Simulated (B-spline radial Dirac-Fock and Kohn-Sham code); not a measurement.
Scattering functions of Bk⁶¹⁺

System: the Bk⁶¹⁺ ion in the configuration [Ar] 3d10 4s2 4p6.

Level of theory: relativistic Hartree-Fock (Dirac-Fock) wave functions, averaged over the configuration; a radial atomic solver. f₀ is the Fourier transform of the spherical electron density, S the Waller-Hartree incoherent function, and s = sin θ/λ.

```
s (Å⁻¹)      f₀       S
      0  36.000   0.000
   0.05  35.980   0.020
    0.1  35.920   0.080
   0.15  35.821   0.179
    0.2  35.683   0.316
   0.25  35.506   0.489
    0.3  35.293   0.697
   0.35  35.044   0.937
    0.4  34.761   1.207
   0.45  34.445   1.504
    0.5  34.098   1.825
    0.6  33.319   2.529
    0.7  32.441   3.295
    0.8  31.481   4.103
    0.9  30.459   4.934
      1  29.393   5.774
    1.1  28.301   6.612
    1.2  27.198   7.440
    1.4  25.020   9.049
    1.6  22.952  10.578
    1.8  21.054  12.016
      2  19.352  13.351
    2.5  15.905  16.198
      3  13.306  18.453
    3.5  11.202  20.367
      4   9.440  22.083
      5   6.911  25.008
      6   5.551  27.284
```

f₀ starts at the number of electrons, 36, and has fallen to half at s ≈ 2.20 Å⁻¹. The sum of ⟨r²⟩ over the electrons is 1.085 bohr².

Values without a named source are computed, but for edge energies of neutral atoms, which are taken from tables.
